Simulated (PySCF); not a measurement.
Vertical excitations of a molecule C3H7BO2 from TDA-LC-ωPBE/def2-SVPD (PySCF), as energy in eV (oscillator strength): 6.45 (0.001), 6.99 (0.005), 7.94 (0.004), 8.18 (0.003), 8.39 (0.011), 8.70 (0.036), 8.77 (0.051), 9.10 (0.030), 9.19 (0.002), 9.22 (0.094). Lowest triplet (TDA): 5.82 eV. The structure is a stationary point at B3LYP-D3(BJ)/def2-SVP. Other conformers were not sampled.

Which molecule gave these data?
A. CB1OC[C@H]1O
B. C=CB(O)OC
C. C=C(C)B(O)O
D. CCB(O)C=O

A, CB1OC[C@H]1O
